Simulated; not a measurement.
Calculated with an electronic-structure code (gas phase, PBE0-D4/def2-TZVP geometries, no zero-point term in ΔE). CBS: MP2 limit from def2 TZ/QZ plus the TZ coupled-cluster correction, frozen cores. DFT in def2-TZVPP. Each species was taken in one conformer, which may not be the lowest.

Reaction (substitution at a C–B bond): `CB(C)[SiH3]` + `N[SiH](O)S` → `CS[SiH](N)O` + `CB[SiH3]`

```csv
species,ωB97X-V energy (Eh)
`CB(C)[SiH3]`,-395.93246
`N[SiH](O)S`,-820.72079
`CS[SiH](N)O`,-860.03315
`CB[SiH3]`,-356.59593
```

**Question.** Work out ΔE.

**Answer.** ΔE = (-860.03315) + (-356.59593) − (-395.93246) − (-820.72079) = 0.02417 Eh = +63.5 kJ/mol. CCSD(T)/CBS gives +64.4 kJ/mol.

Largest T1 diagnostic among the species: 0.012.

In def2-TZVPP, CCSD(T) changes the Hartree–Fock value by +6.0 kJ/mol (the triples alone add −0.3 kJ/mol) and MP2 changes it by +6.1 kJ/mol.

Wall-clock times of runs on species here: PBE0-D4/def2-TZVP vibrational analysis (3 runs), 1.8 to 2.4 min each. They ran on 2 to 4 threads of Arm Neoverse V1 or Arm Neoverse V2 (where recorded). Some shared hosts; development build.
